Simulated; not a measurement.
Someone proposes this structure and relaxes it. In(Me)3 (intended: SMILES [CH3][In]([CH3])[CH3]), torsions set: C2-In1-C6-H7 = -60 deg, C2-In1-C10-H11 = 120 deg.

```xyz
13

In    -0.0094     0.0042     0.0086
C     -1.5445    -1.6166    -0.2378
H     -1.2340    -2.3208    -1.0093
H     -2.4987    -1.1795    -0.5309
H     -1.6743    -2.1605     0.6970
C     -0.1536     1.8859    -1.2046
H     -0.1076     1.6587    -2.2695
H      0.6760     2.5464    -0.9548
H     -1.0924     2.3971    -0.9937
C      1.6951    -0.2692     1.4429
H      2.6435    -0.2138     0.9101
H      1.6291    -1.2394     1.9349
H      1.6708     0.5075     2.2074
```
Charge 0, spin multiplicity 1.

### Question
Describe the outcome of relaxing it with PBE0/def2-TZVP with def2 ECPs, restricted as run.

### Answer
After 6 energy evaluations the energy has fallen by 0.105 eV and the intended bonds are there. The end point (C1): very flat minimum (lowest mode 10i cm⁻¹; its symmetry is not resolved). The set torsions now read -59, 122°.

Final geometry:
```xyz
13

In    -0.0005    -0.0034     0.0142
C     -1.5013    -1.5454    -0.2300
H     -1.1711    -2.2533    -0.9956
H     -2.4550    -1.1248    -0.5522
H     -1.6507    -2.1027     0.6963
C     -0.1419     1.8150    -1.1540
H     -0.1246     1.5773    -2.2205
H      0.6754     2.5032    -0.9363
H     -1.0891     2.3196    -0.9480
C      1.6420    -0.2717     1.3991
H      2.5948    -0.1913     0.8703
H      1.6001    -1.2389     1.9009
H      1.6218     0.5163     2.1561
```

Bonds are judged by distance (1.2 times the sum of covalent radii, 1.32 for bridging hydrogen, 1.5 where pieces are held stiffly; atoms across a flat four-ring of two O, N, S or halogen bridges, and doubly bridged s-block atoms, are not joined).
